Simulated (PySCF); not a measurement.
Molecule: `C=CCO[SiH2]OC`, C4H10O2Si.

Cartesian coordinates in Å; atom numbers follow the order of the lines, from 1:
```xyz
17

C    -3.6423    0.8088   -0.0206
C    -2.5780    0.0850    0.2669
C    -1.4004   -0.0925   -0.6414
O    -0.2180   -0.0453    0.0980
Si    1.2511    0.2564   -0.4814
O     2.1031    0.1180    0.8795
C     3.4774    0.2819    0.9957
H    -3.7329    1.3352   -0.9567
H    -4.4712    0.8951    0.6604
H    -2.4881   -0.4334    1.2108
H    -1.4672   -1.0731   -1.1373
H    -1.3961    0.6734   -1.4253
H     1.6696   -0.7223   -1.4937
H     1.3438    1.5993   -1.0664
H     3.7568    0.0962    2.0334
H     3.7743    1.2971    0.7199
H     4.0114   -0.4183    0.3481
```

Frames of a GFN2-xTB Langevin trajectory at 400 K; GIAO PBE0/pcSseg-1 shieldings in PySCF, gas phase, non-relativistic; equivalent atoms averaged within each frame.

Scale: TMS for ¹³C (σ = 186.93 ppm) and ²⁹Si (σ = 349.16 ppm) and ¹H (σ = 31.72 ppm); ¹⁷O (σ = 336.08 ppm) vs H2O (reference shieldings calculated alike). The references are static minima.

**Question.** How do the shifts (ppm) fluctuate along the trajectory?

**Answer.** 
```csv
time (fs),C2,C1,C3,C7,O4,O6,Si5,H10,H8,H9
250,160.6,127.5,69.4,58.6,44.1,23.7,-37.4,7.01,6.20,5.84
425,151.1,122.5,60.0,43.8,36.8,7.6,-32.4,6.14,6.06,5.83
625,156.6,124.1,67.0,55.5,47.2,23.0,-37.9,6.29,5.52,5.63
800,161.8,118.2,63.5,51.6,41.8,5.8,-38.3,5.99,5.25,5.58
1000,155.5,112.0,70.9,56.5,41.8,10.6,-41.3,7.27,4.83,4.76
mean of frames,157.1,120.9,66.2,53.2,42.3,14.1,-37.5,6.54,5.57,5.53
standard deviation,4.3,6.0,4.4,5.8,3.8,8.6,3.2,0.57,0.57,0.44
```

5 frames give an uncertainty of the mean of about the standard deviation over 2.2 at best, since frames this close in time may not be independent; classical motion lacks zero-point vibration, and the reference would need the same averaging.

Time and hardware: 5 timed runs behind this (PBE0/pcSseg-1 NMR shielding; inputs of 17 atoms) needed 54 to 57 s of wall time each (median 55 s), on one thread (processor not recorded).
